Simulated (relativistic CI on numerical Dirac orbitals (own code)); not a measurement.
**Energy levels of Sg XIII**

These numbers are calculated, not measured: Dirac-Coulomb-Breit CI, orbitals from a KLI potential per configuration, a model potential for QED, unscaled Slater integrals (own radial code, finite nucleus).

Configuration list (outside the closed core [Xe] 4f14 5d10): 5f8.6s2.6p6, 5f9.6s2.6p5, 5f10.6s.6p5. Levels of other configurations are missing.

```tsv
No.	Configuration	Term	J	E (cm⁻¹)	%	Landé g	Lifetime (s)
41	5f9.6s2.6p5	5F	4	52101.8	22	1.284	3.11e-03
42	5f9.6s2.6p5	5D	2	52857.0	19	0.962	5.83e-03
43	5f9.6s2.6p5	3G	3	54341.7	19	1.082	6.73e-03
44	5f9.6s2.6p5	7G	1	55268.7	22	0.865	4.51e-03
45	5f9.6s2.6p5	3G	5	56142.1	13	1.189	1.53e-03
46	5f9.6s2.6p5	5G	5	57223.4	29	1.223	1.58e-03
47	5f9.6s2.6p5	5F	2	57252.4	30	1.064	2.94e-03
48	5f9.6s2.6p5	5N	12	57347.3	72	1.140	9.48e-02
49	5f9.6s2.6p5	5I	8	57408.4	23	1.119	2.16e-03
50	5f9.6s2.6p5	3L	9	57611.2	25	1.103	6.58e-03
51	5f9.6s2.6p5	5H	6	58034.6	33	1.168	1.32e-03
52	5f9.6s2.6p5	5D	4	58066.3	17	1.287	3.72e-03
53	5f9.6s2.6p5	5D	4	58712.6	20	1.183	2.49e-03
54	5f9.6s2.6p5	5D	3	58966.2	17	1.305	2.24e-03
55	5f9.6s2.6p5	3I	7	60223.8	27	1.087	4.07e-03
56	5f9.6s2.6p5	3M	10	60369.6	27	1.105	1.46e-02
57	5f9.6s2.6p5	3K	8	61485.8	32	1.107	1.36e-03
58	5f9.6s2.6p5	5M	11	62160.7	46	1.121	5.84e-02
59	5f9.6s2.6p5	5H	6	62181.9	19	1.142	1.09e-03
60	5f9.6s2.6p5	3F	2	62264.6	17	1.250	3.43e-03
61	5f9.6s2.6p5	3H	4	62777.6	21	1.073	2.73e-03
62	5f9.6s2.6p5	5P	1	63091.0	24	1.325	1.61e-03
63	5f9.6s2.6p5	5I	5	63567.1	15	1.124	1.59e-03
64	5f9.6s2.6p5	5H	7	63569.9	39	1.215	5.14e-04
65	5f9.6s2.6p5	3H	5	64113.4	18	1.077	2.15e-03
66	5f9.6s2.6p5	5P	3	65706.5	21	1.302	2.09e-03
67	5f9.6s2.6p5	3L	9	65788.7	48	1.109	7.31e-03
68	5f9.6s2.6p5	5H	5	65996.6	19	1.202	1.35e-03
69	5f9.6s2.6p5	3M	10	66146.4	42	1.108	2.01e-02
70	5f9.6s2.6p5	3I	7	66413.7	27	1.123	1.19e-03
71	5f9.6s2.6p5	3H	4	66422.4	18	1.070	2.47e-03
72	5f9.6s2.6p5	3D	2	66748.8	12	1.261	1.62e-03
73	5f9.6s2.6p5	3L	9	67352.9	36	1.103	1.27e-02
74	5f9.6s2.6p5	3H	6	67472.0	18	1.094	2.11e-03
75	5f9.6s2.6p5	3F	3	67968.6	21	1.043	3.77e-03
76	5f9.6s2.6p5	5H	7	68192.4	23	1.112	1.97e-03
77	5f9.6s2.6p5	3F	4	68864.6	19	1.159	1.39e-03
78	5f9.6s2.6p5	5F	5	69274.4	14	1.139	1.76e-03
79	5f9.6s2.6p5	7G	6	69298.8	19	1.176	8.64e-04
80	5f9.6s2.6p5	3D	1	69901.3	38	0.627	9.47e-03
81	5f9.6s2.6p5	3K	8	70070.2	27	1.086	4.14e-03
82	5f9.6s2.6p5	5H	3	70830.5	13	1.097	2.17e-03
83	5f9.6s2.6p5	3H	4	70862.4	16	1.092	2.35e-03
84	5f9.6s2.6p5	3H	4	71559.4	17	1.133	1.79e-03
85	5f9.6s2.6p5	5G	6	71986.1	17	1.111	1.48e-03
86	5f9.6s2.6p5	3F	2	72570.7	24	0.998	7.10e-03
87	5f9.6s2.6p5	3I	7	72586.3	21	1.076	6.67e-03
88	5f9.6s2.6p5	3G	5	72944.1	22	1.097	2.44e-03
89	5f9.6s2.6p5	3K	8	73361.7	27	1.083	1.43e-02
90	5f9.6s2.6p5	3H	6	74182.5	20	1.119	1.35e-03
91	5f9.6s2.6p5	5F	5	74444.0	16	1.251	6.60e-04
92	5f9.6s2.6p5	5K	9	74775.7	31	1.099	7.34e-04
93	5f9.6s2.6p5	5H	3	74950.7	17	1.046	1.60e-03
94	5f9.6s2.6p5	7D	1	75414.6	25	1.357	1.03e-03
95	5f9.6s2.6p5	3G	3	75690.0	15	1.080	1.20e-03
96	5f9.6s2.6p5	5F	2	76123.5	14	1.154	1.05e-03
97	5f9.6s2.6p5	5H	4	76137.5	18	1.103	2.94e-03
98	5f9.6s2.6p5	5D	0	76206.6	40		2.65e-03
99	5f9.6s2.6p5	5G	6	76945.8	24	1.152	8.70e-04
100	5f9.6s2.6p5	3G	3	77222.9	22	0.987	2.94e-03
101	5f9.6s2.6p5	3F	4	77722.5	18	1.160	1.66e-03
102	5f9.6s2.6p5	5I	7	77840.8	22	1.101	2.52e-03
103	5f9.6s2.6p5	3L	9	77870.0	27	1.097	1.04e-02
104	5f9.6s2.6p5	5H	5	77976.7	17	1.157	1.13e-03
105	5f9.6s2.6p5	7D	2	78030.6	22	1.303	1.24e-03
106	5f9.6s2.6p5	3K	8	78484.4	28	1.144	9.39e-04
107	5f9.6s2.6p5	5L	10	78947.1	29	1.108	1.30e-03
108	5f9.6s2.6p5	3G	3	79337.4	16	1.015	2.87e-03
109	5f9.6s2.6p5	3G	5	79703.4	43	1.150	1.04e-03
110	5f9.6s2.6p5	3H	6	79745.7	23	1.036	1.56e-03
```

Energies count from the lowest computed level; lifetimes are radiative, by E1, M1, E2, M2 decay to levels of this space only.

The mean weight of the leading LS term, summed over parents, in these 70 levels is 24 %, and that of the leading jj configuration (from the same eigenvectors) 69 %, so jj coupling describes them better and the LS labels are nominal.

At this charge energies of transitions that change n are usually good to better than 1 %, and those within a shell (Δn = 0) to a few per cent. Terms inside the open d or f shell come out 10 to 20 % too wide with unscaled integrals. Levels and lines within the n = 5 or 6 shells can be off by up to 10 % or somewhat more, and those that change n by about 2 %, since core polarisation is missing. The computed lowest level isn't the tabulated ground level, which NIST ASD gives as 5f8 7F6.

LS names give the leading component of a level, which can be under half, so a name can repeat, a term be missing and a line seem to break the LS rules.

The run behind this needed 2.6 s of wall time on one thread (processor not recorded).
